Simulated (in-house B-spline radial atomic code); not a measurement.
Orbital energies and mean radii along the 64-electron series, configuration 1s2 2s2 2p6 3s2 3p6 3d10 4s2 4p6 4d10 4f14 5s2 5p1/2(2). The effective charge is n√(-2ε), a non-relativistic measure. Computed with a B-spline radial code for spherical atoms: Dirac-Hartree-Fock, jj configuration that fills j = l - 1/2 first, finite nuclei.

For ions that NIST doesn't list, the configuration is carried over from the isoelectronic series.

```
  ion    Z  energy of 4p3/2 (Eh)  mean radius of 4p3/2 (bohr)  energy of 4p1/2 (Eh)  mean radius of 4p1/2 (bohr)  energy of 4f7/2 (Eh)  mean radius of 4f7/2 (bohr)  effective charge of 4p3/2
Pu30+   94               -72.047                      0.33927               -82.118                      0.30464               -46.162                      0.33122                     48.016
Am31+   95                     ?                            ?                     ?                            ?                     ?                            ?                          ?
Cm32+   96               -78.552                      0.32884               -89.938                      0.29375               -51.418                      0.31864                     50.137
Bk33+   97                     ?                            ?                     ?                            ?                     ?                            ?                          ?
Cf34+   98               -85.339                      0.31898               -98.186                      0.28339               -56.924                      0.30706                     52.257
Es35+   99               -88.837                      0.31425               -102.48                      0.27839                -59.77                       0.3016                     53.318
Fm36+  100               -92.406                      0.30965               -106.88                      0.27351               -62.677                      0.29635                     54.378
Md37+  101               -96.045                      0.30517                -111.4                      0.26874               -65.647                      0.29129                     55.439
No38+  102               -99.755                       0.3008               -116.04                      0.26407               -68.677                      0.28641                     56.499
Lr39+  103               -103.54                      0.29654                -120.8                       0.2595                -71.77                      0.28171                      57.56
Rf40+  104               -107.39                       0.2924               -125.69                      0.25503               -74.923                      0.27717                     58.621
Db41+  105                     ?                            ?                     ?                            ?                     ?                            ?                          ?
Sg42+  106                -115.3                      0.28442               -135.84                      0.24636               -81.414                      0.26853                     60.743
```

(1) Fill in the row of Am31+.

(2) Fill in the row of Bk33+.

(3) Fill in the row of Db41+.

(4) How does the screening of 4p3/2 change?

Results:

(1) energy of 4p3/2 (Eh): -75.265; mean radius of 4p3/2 (bohr): 0.33398; energy of 4p1/2 (Eh): -85.975; mean radius of 4p1/2 (bohr): 0.29913; energy of 4f7/2 (Eh): -48.759; mean radius of 4f7/2 (bohr): 0.3248; effective charge of 4p3/2: 49.076.

(2) energy of 4p3/2 (Eh): -81.91; mean radius of 4p3/2 (bohr): 0.32384; energy of 4p1/2 (Eh): -94.007; mean radius of 4p1/2 (bohr): 0.28851; energy of 4f7/2 (Eh): -54.14; mean radius of 4f7/2 (bohr): 0.31273; effective charge of 4p3/2: 51.197.

(3) energy of 4p3/2 (Eh): -111.31; mean radius of 4p3/2 (bohr): 0.28836; energy of 4p1/2 (Eh): -130.7; mean radius of 4p1/2 (bohr): 0.25065; energy of 4f7/2 (Eh): -78.138; mean radius of 4f7/2 (bohr): 0.27278; effective charge of 4p3/2: 59.682.

(4) Z less the effective charge goes from 45.98 at Z = 94 to 45.26 at Z = 106; as the effective charge is taken from the energy by the non-relativistic formula, relativistic binding enters this too.

Cost: 13 timed runs behind this took 0.61 to 1 s of wall time each (median 0.86 s), on one thread (processor not recorded).
